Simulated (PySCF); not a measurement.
C2H5AlClN, neutral, multiplicity 1. Atoms are numbered in the order given.

```xyz
10

Al     1.0596    -1.0076    -0.0945
H      1.5713    -1.4502     1.3587
H      2.0962    -0.6521    -1.2643
Cl    -0.8021    -1.8969    -0.7378
C     -0.6213     3.2175     0.8548
C     -0.0649     1.9114     0.5686
N      0.3735     0.8576     0.3357
H     -1.7166     3.2017     0.6859
H     -0.1652     3.9787     0.1910
H     -0.4233     3.4921     1.9101
```

The structure is a stationary point at PBE-D3(BJ)/def2-SVP. The structure was generated by enumeration; whether it is a known compound was not checked.

The numbers are results of PBE-D3(BJ)/def2-SVP (PySCF), not measurements.

Frequencies are harmonic and unscaled.

```tsv
mode	ν (cm⁻¹)	IR (km/mol)	moving atoms (share of kinetic energy)
1	13	0.0	H 97 %
2	47	2.8	Cl 37 %, C 28 %, N 13 %, H 13 %, Al 8 %
3	93	0.2	N 46 %, H 26 %, C 22 %
4	183	3.5	N 42 %, C 25 %, Cl 18 %, H 9 %
5	313	14.9	Al 56 %, C 26 %, N 10 %, H 8 %
6	371	3.4	C 51 %, H 35 %, N 13 %
7	402	5.2	C 46 %, N 34 %, H 17 %
8	480	36.6	Al 50 %, Cl 44 %
9	502	80.0	H 70 %, Al 15 %, N 11 %
10	514	0.3	H 87 %, N 10 %
11	680	405.9	H 91 %
12	753	259.6	H 93 %
13	971	0.5	C 51 %, N 30 %, H 19 %
14	991	6.5	H 65 %, C 35 %
15	992	7.2	H 65 %, C 34 %
16	1328	3.4	H 76 %, C 24 %
17	1377	15.7	H 97 %
18	1377	15.7	H 97 %
19	1856	260.6	H 95 %
20	1861	120.7	H 98 %
21	2349	28.2	C 61 %, N 39 %
22	2986	1.8	H 97 %
23	3087	5.9	H 90 %, C 10 %
24	3088	5.0	H 90 %, C 10 %
```
